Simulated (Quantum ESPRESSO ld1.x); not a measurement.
Values are calculated unless marked as measured or tabulated.
All-electron atom: Pa2+ in [Rn] 5f2 6d1. Level of theory: scalar-relativistic Kohn-Sham, exchange-only LDA, spin-polarised, spherical densities, point nucleus; open shells are filled with parallel spins first (ld1.x of Quantum ESPRESSO 7.5).

Unscreened Slater integrals over Kohn-Sham orbitals (cm^-1). They are taken over the spin-up orbitals.

| integral | value |
|---|---|
| F0(6d,6d) | 69945 |
| F2(6d,6d) | 37370 |
| F4(6d,6d) | 24947 |
| F0(6d,5f) | 84046 |
| F2(6d,5f) | 30786 |
| F4(6d,5f) | 17293 |
| G1(6d,5f) | 22202 |
| G3(6d,5f) | 15742 |
| G5(6d,5f) | 11615 |
| F0(6d,6p) | 81745 |
| F2(6d,6p) | 38211 |
| G1(6d,6p) | 40565 |
| G3(6d,6p) | 25487 |
| F0(6d,6s) | 85143 |
| G2(6d,6s) | 19203 |
| F0(5f,5f) | 129330 |
| F2(5f,5f) | 62650 |
| F4(5f,5f) | 40220 |
| F6(5f,5f) | 29267 |
| F0(5f,6p) | 114230 |
| F2(5f,6p) | 53727 |
| G2(5f,6p) | 40514 |
| G4(5f,6p) | 29031 |
| F0(5f,6s) | 129260 |
| G3(5f,6s) | 44054 |
| F0(6p,6p) | 106460 |
| F2(6p,6p) | 58170 |
| F0(6p,6s) | 116270 |
| G1(6p,6s) | 72416 |
| F0(6s,6s) | 130830 |

Derived for the open shells (J is the average intra-shell exchange parameter used in DFT+U). 5f: F4/F2 = 0.642, F6/F2 = 0.467, J = (286 F2 + 195 F4 + 250 F6)/6435 = 5140 cm^-1. 6d: Racah B = F2/49 - 5 F4/441 = 479.8 cm^-1, C = 35 F4/441 = 1980 cm^-1, C/B = 4.13, F4/F2 = 0.668, J = (F2 + F4)/14 = 4451 cm^-1.

Time and hardware: the run behind this took 2 s of wall time on one thread (processor not recorded).
